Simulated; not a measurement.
F3+, configuration 2s2 2p4 (not the ground configuration). Calculated with a radial shooting solver on a logarithmic mesh with Libxc functionals: scalar-relativistic Kohn-Sham, exchange-only LDA, spin-unpolarised, spherical densities, finite nucleus; Fermi nuclear charge, rms radius 2.8976 fm.

X-ray form factor f0, the Fourier transform of the density (f0(0) = 6):

sin(theta)/lambda (1/angstrom)  f0 (electrons)
0.05                                     5.927
0.1                                      5.714
0.15                                     5.379
0.2                                      4.948
0.25                                     4.454
0.3                                      3.926
0.4                                      2.882
0.5                                      1.974
0.6                                      1.270
0.8                                      0.434
1                                        0.101
1.25                                    -0.007
1.5                                     -0.005
2                                        0.028

Timing: the run behind this took 0.03 s (wall time) on one thread (processor not recorded).
